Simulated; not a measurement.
A set of 12 reactions (group exchange), with CCSD(T)/CBS values in kJ/mol:

```csv
reaction,ΔE
`CBOC` + `CCF` → `CBC(C)F` + CH₃OH,152.7
`BN(B)C` + `BC1C[SiH2]1` → `BC1(B)C[SiH2]1` + `BNC`,50.6
`F/C=C(\[SiH3])CF` + `CC[TeH]` → `CC([SiH3])[TeH]` + `F/C=C\CF`,1.9
`[CH3][GeH2][O]C=S` + CH₃NH₂ → `[CH3][GeH2][CH2]N` + `OC=S`,61.2
`CC(F)(F)[SiH2]F` + `C[SiH2]NCF` → `C[SiH2]N[SiH2]F` + `CC(F)(F)CF`,-132.7
`[BH2][SnH2][CH3]` + `[AlH2][O][SiH3]` → `[BH2][AlH][O][SiH3]` + `[CH3][SnH3]`,19.4
`[SiH3][Zn][Cl]` + `C#COCC` → `CC[O][Zn][Cl]` + `C#C[SiH3]`,-109.5
`CBP` + `OCF` → `CBC(O)F` + PH₃,42.5
`CN[SiH2]OC` + `C=NCC` → `C=N[SiH2]NC` + `CCOC`,81.3
`CBOC` + `CC#N` → `CCC#N` + `BOC`,52.1
`[OH][Al]([F])[CH2][SiH3]` + `B[SiH](F)F` → `B[Si](F)(F)[SiH3]` + `[CH3][Al]([OH])[F]`,17.3
`[SiH3][CH2][GeH2][SH]` + `SC1=NC1` → `[SH][GeH2][C]1=NC1` + `[SiH3]CS`,28.3
```

Gas-phase electronic energies from the program, PBE0-D4/def2-TZVP geometries. CCSD(T)/CBS adds triple-zeta CCSD(T) − MP2 to the extrapolated MP2 energy (def2 sets, frozen cores). This one scheme is used for every species. Double bonds are as drawn, so ΔE can hold a change between cis and trans. Functionals use def2-TZVPP. B3LYP here is the variant with VWN-RPA as its local correlation; programs differ in this. Elements past krypton have def2 core potentials. For Ge, Sn, Te outer-core shells are correlated without core-valence functions, which leaves a few kJ/mol of doubt a bond. Scalar relativity is left out up to krypton. Each species was taken in one conformer, which may not be the lowest.

Question: Give the mean, mean absolute and largest difference (level minus CCSD(T)/CBS, kJ/mol) for: PBE-D4, r2SCAN-D4, B3LYP-D4, ωB97X-V, ωB97M-V, B2PLYP, B3LYP, MP2/def2-TZVPP, SCS-MP2/def2-TZVPP, CCSD(T)/def2-TZVPP, HF/def2-QZVPP, SCS-MP2/def2-QZVPP, HF/CBS(def2), MP2/CBS(def2). (Estimate.)

Answer: the program gave:
| level | mean | mean absolute | largest |
| --- | --- | --- | --- |
| PBE-D4 | 3.5 | 10.5 | 40.9 |
| r2SCAN-D4 | 3.5 | 6.4 | 23.1 |
| B3LYP-D4 | 3.1 | 6.3 | 23.1 |
| ωB97X-V | 1.5 | 4.6 | 19.2 |
| ωB97M-V | 1.8 | 4.0 | 20.5 |
| B2PLYP | 2.6 | 3.9 | 8.3 |
| B3LYP | 3.6 | 7.1 | 22.3 |
| MP2/def2-TZVPP | 1.5 | 3.2 | 9.0 |
| SCS-MP2/def2-TZVPP | 0.8 | 3.6 | -9.5 |
| CCSD(T)/def2-TZVPP | 0.5 | 1.4 | 3.3 |
| HF/def2-QZVPP | 1.0 | 7.9 | 21.4 |
| SCS-MP2/def2-QZVPP | 0.5 | 3.6 | -12.4 |
| HF/CBS(def2) | 1.0 | 8.0 | 21.6 |
| MP2/CBS(def2) | 1.0 | 3.5 | -8.5 |

The largest T1 diagnostic in the set is 0.018, for `OC=S` (customary mark 0.02).

CCSD(T)/CBS is a level of theory with its own doubt, and the functionals carry their triple-zeta basis error, so these figures describe this set and don't rank the functionals.

Wall-clock times of runs on species here (4 to 14 atoms): PBE-D4/def2-TZVPP single point (47 runs), 0.45 to 6 s each on 2 to 4 threads, plus one NVIDIA H100 GPU for one of the runs; B97M-V/def2-TZVPP single point (31 runs), 1.3 to 16 s each on 2 to 4 threads; PBE0-D4/def2-TZVP relaxation (47 runs), 2.1 s to 3.6 min each on 2 to 4 threads, plus one NVIDIA H100 GPU for one of the runs; CCSD(T)/def2-TZVPP single point (45 runs), 1 s to 7.6 min each on 2 to 4 threads, plus one NVIDIA H100 GPU for 2 of the runs. They ran on various AMD EPYC, Arm Neoverse and Intel Xeon processors (where recorded). Some hosts and some GPUs were shared with other jobs. The program was a development build.
